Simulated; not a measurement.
The numbers below are computed, except where a source is named.
Np, 93 electrons, occupied as [Rn] 5f4 6d1 7s2 (the NIST ground configuration).

Level of theory: Dirac Kohn-Sham, relativistic LDA (MacDonald-Vosko exchange, VWN5 correlation), spin-unpolarised, spherical densities, finite nucleus; open shells fill j = l - 1/2 first; Fermi nuclear charge, rms radius 5.7436 fm (a radial shooting solver on a logarithmic mesh with Libxc functionals).

Energy parts (hartree):
total: -28775.5500
kinetic: 35219.6602
electron-nucleus: -74322.8404
Hartree: 10730.2435
exchange-correlation: -402.6132

Orbitals (lengths in bohr, moments of r in powers of bohr; <r^-3> diverges for s and p1/2; r(max) is where P^2 peaks):
orbital  occ.  eigenvalue (hartree)    r(max)       <r^4>  <r^-3>
1s1/2       2             -4328.997  0.008023   1.889e-07       -
2s1/2       2             -812.6648   0.04802  0.00002545       -
2p1/2       2             -785.0674   0.03416  0.00001448       -
2p3/2       4             -639.0151   0.04318  0.00002766   36350
3s1/2       2             -206.0518    0.1355   0.0009024       -
3p1/2       2             -193.2730    0.1252   0.0007617       -
3p3/2       4             -159.4809    0.1431    0.001220    9063
3d3/2       4             -138.9721    0.1098   0.0007679    1620
3d5/2       6             -132.1075    0.1146   0.0008788    1241
4s1/2       2             -52.83058    0.3011     0.01821       -
4p1/2       2             -47.00682    0.2967     0.01843       -
4p3/2       4             -38.13211    0.3314     0.02831    2406
4d3/2       4             -28.77028    0.3186     0.02942   404.7
4d5/2       6             -27.13258    0.3286     0.03312   301.4
4f5/2       6             -14.76042    0.2781     0.03453   75.11
4f7/2       8             -14.32760    0.2825     0.03657   70.21
5s1/2       2             -11.82059    0.6233      0.3234       -
5p1/2       2              -9.52571    0.6401      0.3858       -
5p3/2       4              -7.38178    0.7121      0.5996   578.8
5d3/2       4              -3.99897    0.7672       1.006   80.72
5d5/2       6              -3.67827    0.7909       1.149   59.21
5f5/2       4              -0.16935     1.012       15.08   6.502
5f7/2       0              -0.13410     1.033       18.80   5.860
6s1/2       2              -1.80677     1.323       7.832       -
6p1/2       2              -1.13812     1.441       12.89       -
6p3/2       4              -0.78904     1.640       23.33   89.56
6d3/2       1              -0.09740     2.313       276.1   4.980
6d5/2       0              -0.07871     2.449       378.7   3.306
7s1/2       2              -0.16080     3.419       511.2       -

The highest occupied level is 6d3/2 at -2.650 eV. The configuration is held as typed, so some empty levels lie below it. The density falls to 0.001 e/bohr^3 at r = 5.31 bohr. The electron density at the nucleus is 6.634e+06 e/bohr^3. For comparison, the ionisation energy in NIST's Atomic Spectra Database is 6.266 eV (measured). In exact Kohn-Sham theory the highest level is minus the ionisation energy, but local and semilocal functionals leave it too shallow, through self-interaction and a potential that decays too fast; potentials with the right tail come closer.

Beside tabulated values, note that spin-unpolarised runs miss the spin-polarisation part of the exchange energy of open shells.

Timing: the run behind this took 0.19 s on one thread (processor not recorded).
